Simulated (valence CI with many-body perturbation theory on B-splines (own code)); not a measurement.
**Cf84+: electric-dipole lines**

Computed by configuration interaction combined with many-body perturbation theory (CI+MBPT): four valence electrons over a frozen Dirac-Fock core [Ne], radial functions for each j: 11 s, 11 p, 10 d, 8 f, 5 g, 2 h, with the one-electron correlation potential Σ1, the two-electron term Σ2, the three-electron term Σ3, Breit, model QED; selected CI, second order for the rest, scaled by the run's own slope (own B-spline code, finite nucleus).

The last digits are not significant, and no measured levels were compared; by estimate large intervals hold to a few tenths of a per cent, small ones and those within an open d or f shell to about a per cent. Among the levels kept, up to 600 cm⁻¹ of a level comes from second order outside the variational space, and about a tenth of that is noise between levels of different J, which matters for small intervals.

Lines 1 to 50 of 541 in falling wavelength, among levels below 44097 × 10³ cm⁻¹, chosen from the strongest by gf and those to the six lowest levels. Wavelengths and rates use the calculated energies. Electric multipoles are in the length gauge, E1 and E2 with the static RPA response of the core. Weak lines are less certain than strong ones. Lines between different terms over intervals too small for the method are left out, as are lines whose strength nearly cancels. Where a level lies close to another of its J and parity, the split of strength between their lines is uncertain. The highest levels of a list are the least certain.

Levels are named by their leading jj configuration (3d3/2^4 stands for four electrons in 3d with j = 3/2), which in mixed levels can hold well under half, so a name can repeat and another be missing. Letters in brackets count levels of one name in rising energy.

```csv
λ vac (nm),Upper,Lower,A (s⁻¹),S (a.u.) with core polarisation,S without
5.627,(3s 3p1/2 3d3/2 3d5/2) J=5,(3s^2 3d3/2 3d5/2) J=4,2.42e+10,2.34e-02,2.37e-02
5.414,(3s 3p1/2 3p3/2 3d3/2) J=4,(3s^2 3p3/2 3d3/2) J=3,2.25e+10,1.58e-02,1.60e-02
4.969,(3p1/2^2 3d3/2 3d5/2) J=4,(3s 3p1/2 3d3/2 3d5/2) J=3 [d],2.60e+10,1.41e-02,1.43e-02
4.806,(3s 3p1/2 3d5/2^2) J=5,(3s^2 3d5/2^2) J=4,5.84e+10,3.52e-02,3.56e-02
4.797,(3s 3p1/2 3p3/2 3d5/2) J=5,(3s^2 3p3/2 3d5/2) J=4,4.50e+10,2.70e-02,2.73e-02
4.757,(3s 3p1/2 3p3/2^2) J=3,(3s^2 3p3/2^2) J=2,3.55e+10,1.32e-02,1.34e-02
4.737,(3s 3p1/2^2 3p3/2) J=2,(3s^2 3p1/2 3p3/2) J=2,2.80e+10,7.34e-03,7.44e-03
4.714,(3s 3p1/2 3d5/2^2) J=3 [a],(3s^2 3d5/2^2) J=2,5.36e+10,1.94e-02,1.96e-02
4.688,(3s 3p1/2 3p3/2 3d5/2) J=4 [c],(3s^2 3p3/2 3d5/2) J=3,3.25e+10,1.49e-02,1.50e-02
4.626,(3s 3p1/2 3d3/2 3d5/2) J=4 [c],(3s^2 3d3/2 3d5/2) J=4,2.81e+10,1.24e-02,1.25e-02
4.620,(3s 3p1/2 3p3/2 3d5/2) J=3 [b],(3s^2 3p3/2 3d5/2) J=2,4.42e+10,1.51e-02,1.52e-02
4.578,(3s 3p1/2^2 3d5/2) J=3,(3s^2 3p1/2 3d5/2) J=3,3.89e+10,1.29e-02,1.30e-02
4.567,(3s 3p1/2 3p3/2 3d3/2) J=3 [c],(3s^2 3p3/2 3d3/2) J=3,4.90e+10,1.61e-02,1.63e-02
4.528,(3s 3p1/2^2 3p3/2) J=2,(3s^2 3p1/2 3p3/2) J=1,3.75e+10,8.58e-03,8.69e-03
4.518,(3s 3p1/2^2 3d5/2) J=3,(3s^2 3p1/2 3d5/2) J=2,6.10e+10,1.94e-02,1.97e-02
4.480,(3s 3p1/2 3d5/2^2) J=2 [b],(3s^2 3d5/2^2) J=2,5.82e+10,1.29e-02,1.31e-02
4.458,(3p1/2 3p3/2^2 3d3/2) J=3,(3s 3p3/2^2 3d3/2) J=2 [b],3.57e+10,1.09e-02,1.11e-02
4.425,(3p1/2^2 3p3/2 3d5/2) J=3,(3s 3p1/2 3p3/2 3d5/2) J=2 [c],5.43e+10,1.63e-02,1.64e-02
4.414,(3s 3p1/2^2 3d3/2) J=1,(3s^2 3p1/2 3d3/2) J=2,7.64e+10,9.73e-03,9.85e-03
4.410,(3s 3p1/2 3d3/2 3d5/2) J=4 [a],(3s 3p1/2 3p3/2 3d5/2) J=3 [c],3.15e+10,1.20e-02,1.21e-02
4.405,(3s 3p1/2 3d5/2^2) J=4 [b],(3s^2 3d5/2^2) J=4,4.79e+10,1.82e-02,1.84e-02
4.387,(3p1/2 3p3/2^2 3d3/2) J=4,(3s 3p3/2^2 3d3/2) J=4,3.74e+10,1.40e-02,1.42e-02
4.360,(3s 3p1/2 3d3/2 3d5/2) J=3 [d],(3s^2 3d3/2 3d5/2) J=4,4.53e+10,1.30e-02,1.31e-02
4.357,(3s 3p1/2 3d5/2^2) J=3 [b],(3s^2 3d5/2^2) J=4,6.18e+10,1.77e-02,1.79e-02
4.341,(3p1/2^2 3d5/2^2) J=4,(3s 3p1/2 3d5/2^2) J=3 [b],8.97e+10,3.26e-02,3.30e-02
4.320,(3s 3p1/2 3p3/2 3d5/2) J=3 [d],(3s^2 3p3/2 3d5/2) J=3,4.69e+10,1.31e-02,1.32e-02
4.302,(3p1/2 3p3/2^2 3d3/2) J=3,(3s 3p3/2^2 3d3/2) J=3 [a],4.40e+10,1.21e-02,1.22e-02
4.293,(3p1/2^2 3d5/2^2) J=4,(3s 3p1/2 3d5/2^2) J=4 [b],7.52e+10,2.64e-02,2.68e-02
4.283,(3s 3p1/2 3p3/2^2) J=2 [b],(3s^2 3p3/2^2) J=2,5.59e+10,1.08e-02,1.10e-02
4.278,(3s 3p1/2^2 3d3/2) J=1,(3s 3p1/2^2 3p3/2) J=1,3.14e+10,3.64e-03,3.68e-03
4.248,(3s 3p1/2^2 3d5/2) J=2,(3s^2 3p1/2 3d5/2) J=3,8.73e+10,1.65e-02,1.67e-02
4.243,(3s 3p1/2^2 3d3/2) J=2,(3s^2 3p1/2 3d3/2) J=2,6.50e+10,1.23e-02,1.24e-02
4.242,(3p1/2^2 3d5/2^2) J=2,(3s 3p1/2 3d5/2^2) J=1 [a],6.37e+10,1.20e-02,1.22e-02
4.227,(3p1/2^2 3d3/2 3d5/2) J=3,(3s 3p1/2 3d3/2 3d5/2) J=3 [b],9.08e+10,2.37e-02,2.40e-02
4.224,(3s 3p1/2^2 3p3/2) J=1,(3s^2 3p1/2 3p3/2) J=2,8.39e+10,9.36e-03,9.47e-03
4.221,(3p1/2^2 3d5/2^2) J=2,(3s 3p1/2 3d5/2^2) J=2 [b],1.02e+11,1.90e-02,1.92e-02
4.217,(3p1/2^2 3p3/2 3d3/2) J=3,(3s 3p1/2 3p3/2 3d3/2) J=3 [c],4.70e+10,1.22e-02,1.23e-02
4.188,(3s 3p1/2 3d3/2^2) J=2 [b],(3s 3p1/2 3p3/2 3d3/2) J=2 [b],6.02e+10,1.09e-02,1.11e-02
4.153,(3p1/2^2 3p3/2 3d5/2) J=2,(3s 3p1/2 3p3/2 3d5/2) J=2 [b],5.88e+10,1.04e-02,1.05e-02
4.147,(3p1/2^2 3d3/2 3d5/2) J=2,(3s 3p1/2 3d3/2 3d5/2) J=2 [b],6.43e+10,1.13e-02,1.15e-02
4.122,(3p1/2^2 3d5/2^2) J=0,(3s 3p1/2 3d5/2^2) J=1 [b],3.42e+11,1.18e-02,1.20e-02
4.117,(3s 3p1/2^2 3d3/2) J=2,(3s 3p1/2^2 3p3/2) J=1,2.29e+10,3.94e-03,3.99e-03
4.115,(3p1/2^2 3p3/2 3d5/2) J=3,(3s 3p1/2 3p3/2 3d5/2) J=4 [c],5.31e+10,1.28e-02,1.29e-02
4.099,(3s^2 3p1/2 3d3/2) J=2,(3s^2 3p1/2 3p3/2) J=2,2.43e+10,4.13e-03,4.18e-03
4.085,(3s 3p1/2 3d3/2 3d5/2) J=5,(3s 3p1/2 3p3/2 3d5/2) J=4 [c],2.67e+10,9.90e-03,1.00e-02
4.081,(3s 3p1/2 3p3/2 3d5/2) J=3 [c],(3s^2 3p3/2 3d5/2) J=4,6.76e+10,1.59e-02,1.61e-02
4.058,(3s 3p1/2^2 3p3/2) J=1,(3s^2 3p1/2 3p3/2) J=1,3.47e+10,3.44e-03,3.47e-03
4.036,(3s 3p1/2 3p3/2 3d5/2) J=4 [c],(3s^2 3p3/2 3d5/2) J=4,3.74e+10,1.09e-02,1.10e-02
4.032,(3p1/2^2 3d5/2^2) J=2,(3s 3p1/2 3d5/2^2) J=3 [a],1.49e+11,2.41e-02,2.44e-02
4.023,(3p1/2 3p3/2^2 3d3/2) J=2 [b],(3s 3p3/2^2 3d3/2) J=3 [a],8.11e+10,1.30e-02,1.32e-02
```

Run time: the calculation behind this needed 3.2 min on one thread of Intel Xeon Platinum 8175M (Skylake/Cascade Lake). The host was shared with other jobs.
